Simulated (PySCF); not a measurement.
Members of one series of related molecules.

All values: PBE0/def2-SVPD (PySCF) at GFN2-xTB geometries, gas phase, one conformer each. Core orbitals are frozen in the response; Δα² is half the sum of the squared differences of the principal polarisabilities.

Problem. Rank by polarisability anisotropy Δα, highest first.
A. `[OH:1][CH:2]1[CH2:3][O:4][CH2:5]1` with H–O1–C2–C3 49°
B. `O1CC(C1)C`
C. `[Cl:1][CH:2]([Cl:3])[CH:4]1[CH2:5][O:6][CH2:7]1` with Cl1–C2–C4–C5 167°
D. `[SiH3:1][O:2][CH:3]1[CH2:4][O:5][CH2:6]1` with Si1–O2–C3–C4 -72°

Solution. C (3.36 Å³), D (1.99 Å³), B (1.08 Å³), A (0.84 Å³).

All values together:

```
       SMILES   formula  μ (D)  HOMO (eV)  LUMO (eV)  α (Å³)  Δα (Å³)  electrons  α per electron (Å³)
ClC(Cl)C1COC1  C4H6Cl2O   0.55      -7.74      -0.28   11.45     3.36         72                0.159
      CC1COC1     C4H8O   2.07      -7.19       0.75    7.50     1.08         40                0.188
[SiH3]OC1COC1  C3H8O2Si   1.79      -7.43      -0.02    9.95     1.99         56                0.178
      OC1COC1    C3H6O2   0.42      -7.55       0.50    6.45     0.84         40                0.161
```

Conformers: `[Cl:1][CH:2]([Cl:3])[CH:4]1[CH2:5][O:6][CH2:7]1` with Cl1–C2–C4–C5 167°; `[SiH3:1][O:2][CH:3]1[CH2:4][O:5][CH2:6]1` with Si1–O2–C3–C4 -72°; `[OH:1][CH:2]1[CH2:3][O:4][CH2:5]1` with H–O1–C2–C3 49°.

Run times: 4 timed runs behind this (TDDFT PBE0/def2-SVPD; inputs of 11 to 14 atoms) took 14 to 31 s of wall time each, on one thread of Arm Neoverse N1 (where recorded). Some hosts were shared, so the times are rough.
